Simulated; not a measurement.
All-electron atom: Mc in [Rn] 5f14 6d10 7s2 7p1 6f2 (a chosen configuration; the ground configuration is not known).

Calculated with a radial shooting solver on a logarithmic mesh with Libxc functionals: scalar-relativistic Kohn-Sham, LDA (Slater exchange, Perdew-Wang correlation), spin-polarised, spherical densities, finite nucleus; open shells are filled with parallel spins first (spin-orbit coupling, left out, can overturn this in heavy ions); Fermi nuclear charge, rms radius 6.1 fm (estimated from 0.836 A^(1/3) + 0.57 fm).

Energy parts (eV):
total: -1371507.75
kinetic: 1860195.93
electron-nucleus: -3694763.61
Hartree: 481963.09
exchange-correlation: -18903.16

Orbitals (lengths in bohr, moments of r in powers of bohr; <r^-3> diverges for s and p1/2):
orbital,occ.,eigenvalue (eV),<r^-3>,<r^4>,<r>,<r^2>
1s up,1,-206712.5,-,5.229e-08,0.009307,0.0001277
1s down,1,-206712.5,-,5.229e-08,0.009307,0.0001277
2s up,1,-42672.43,-,6.235e-06,0.03913,0.001849
2s down,1,-42672.43,-,6.235e-06,0.03913,0.001849
2p up,3,-31423.25,132300,8.054e-06,0.04013,0.001989
2p down,3,-31423.25,132300,8.054e-06,0.04013,0.001989
3s up,1,-11524.73,-,0.0002238,0.1026,0.01211
3s down,1,-11524.72,-,0.0002238,0.1026,0.01211
3p up,3,-8535.985,35230,0.0003487,0.1132,0.01491
3p down,3,-8535.979,35230,0.0003487,0.1132,0.01491
3d up,5,-6821.600,2963,0.0002846,0.1048,0.01282
3d down,5,-6821.594,2963,0.0002846,0.1048,0.01282
4s up,1,-3347.908,-,0.004160,0.2187,0.05404
4s down,1,-3347.900,-,0.004160,0.2187,0.05404
4p up,3,-2382.063,10350,0.007033,0.2480,0.06984
4p down,3,-2382.055,10350,0.007033,0.2480,0.06984
4d up,5,-1731.121,823.7,0.008576,0.2563,0.07545
4d down,5,-1731.113,823.7,0.008576,0.2563,0.07545
4f up,7,-1140.235,193.4,0.007650,0.2425,0.06768
4f down,7,-1140.226,193.4,0.007650,0.2425,0.06768
5s up,1,-903.8794,-,0.05864,0.4290,0.2059
5s down,1,-903.8653,-,0.05864,0.4290,0.2059
5p up,3,-579.0477,3034,0.1106,0.5004,0.2809
5p down,3,-579.0329,3034,0.1106,0.5004,0.2809
5d up,5,-339.2085,215.2,0.1862,0.5624,0.3579
5d down,5,-339.1904,215.2,0.1862,0.5624,0.3579
6s up,1,-186.5421,-,0.9454,0.8611,0.8250
6s down,1,-186.5069,-,0.9452,0.8611,0.8250
5f up,7,-121.6862,38.26,0.4018,0.6558,0.4975
5f down,7,-121.6627,38.26,0.4016,0.6558,0.4974
6p up,3,-95.7549,655.8,2.394,1.076,1.294
6p down,3,-95.7100,656.1,2.387,1.076,1.292
6d up,5,-31.4106,30.23,9.343,1.460,2.427
6d down,5,-31.2400,30.49,9.106,1.453,2.403
7s up,1,-27.8165,-,29.38,2.006,4.494
7s down,1,-27.3462,-,28.56,1.993,4.435
7p up,1,-11.9382,73.48,126.9,2.854,9.158
7p down,0,-11.1519,75.36,125.6,2.841,9.085
7d up,0,-2.9424,1.616,1737,5.312,32.45
7d down,0,-2.2050,1.451,2149,5.525,35.41
6f up,2,-0.6212,0.03236,18790,9.458,105.0
6f down,0,-0.2010,0.01185,63350,12.81,192.1

The highest occupied level is 6f up at -0.621 eV. The configuration is held as typed, so some empty levels lie below it. The spin density at the nucleus is -72.25 e/bohr^3 (1s -1.94, 2s 0.79, 3s 0.34, 4s 0.00, 5s 0.05, 6s -0.46, 7s -71.03). Summed over all electrons, <r^2> = 276.8 bohr^2, which gives a Langevin (diamagnetic) susceptibility term of -219 x 10^-6 cm^3/mol. Spin moment in Bohr magnetons: 3. The density falls to 0.001 e/bohr^3 at r = 4.33 bohr. The electron density at the nucleus is 5.357e+07 e/bohr^3 (large components only).

Run time: the calculation behind this took 0.41 s of wall time on one thread (processor not recorded).
